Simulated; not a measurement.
Input:

Input:
```yaml
crystal:
  periodic: [false, false, false]
  atoms:
    - {symbol: Se, position_ang: [-0.00864249, -0.00762434, 0.27906957]}
    - {symbol: Cl, position_ang: [1.43397138, 1.69849167, -0.18873320]}
    - {symbol: Cl, position_ang: [-1.41668640, -1.68324300, -0.36940595]}
basis:
  gaussian:
    orbitals: def2-TZVP
hamiltonian:
  xc: b3lyp
  dispersion: d3bj
magnetization: {spin_polarized: true, initial_magnetization: 2}
phonons: {temperatures: {t_min: 298.15, t_max: 298.15, t_step: 100}}
```

Q: Which total energy does the run end on?

A: -3322.02493 Eh (B3LYP-D3(BJ)/def2-TZVP), for the triplet state of SeCl₂ that the input sets (unrestricted, ⟨S²⟩ = 2.005), not the closed-shell singlet ground state. The basis has 122 functions.
